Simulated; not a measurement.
Consider the silylene formation by 1,1-elimination: `CS[SiH](N)O` → NH₃ + `CS[Si]O`.

Program: an electronic-structure code. Geometries: PBE0-D4/def2-TZVP. ΔE: electronic, gas phase. CCSD(T)/CBS adds triple-zeta CCSD(T) − MP2 to the extrapolated MP2 energy (def2 sets, frozen cores). This one scheme is used for every species. DFT in def2-TZVPP. B3LYP here is the variant with VWN-RPA as its local correlation; programs differ in this. Each species was taken in one conformer, which may not be the lowest.

| level | ΔE (eV) | difference from CCSD(T)/CBS |
| --- | --- | --- |
| r2SCAN-D4 | 2.10 | 0.08 |
| B3LYP-D4 | 1.91 | -0.11 |
| ωB97X-V | 2.13 | 0.11 |
| PBE | 1.73 | -0.29 |
| r2SCAN | 2.07 | 0.05 |
| CCSD(T)/def2-TZVPP | 1.97 | -0.05 |
| MP2/def2-QZVPP | 2.15 | 0.13 |
| SCS-MP2/def2-QZVPP | 2.09 | 0.07 |
| MP2/CBS(def2) | 2.17 | 0.15 |
| CCSD/CBS(def2) | 2.05 | 0.03 |
| CCSD(T)/CBS | 2.02 | 0 |

Largest T1 diagnostic among the species: 0.014.

The D4 term adds +0.14 eV with B3LYP and +0.08 eV with PBE0; it sums over pairs of atoms, weighted by their polarisabilities, and B3LYP, whose exchange is more repulsive, gets the larger term. From PBE to PBE0 (25 % exact exchange), in def2-TZVPP and without D4, ΔE moves by +0.22 eV.

CCSD(T)/CBS has its own doubt, a few kJ/mol and more with outer-core shells, so smaller differences from it don't rank the levels.

Wall times of runs on species here (4 to 12 atoms): PBE0-D4/def2-TZVPP single point (3 runs), 0.46 to 3.9 s each; PBE0-D4/def2-TZVP relaxation (3 runs), 2.4 to 75 s each. They ran on 2 to 4 threads of AMD EPYC 7R13 or Arm Neoverse V1. The hosts were shared with other jobs. The program was a development build.
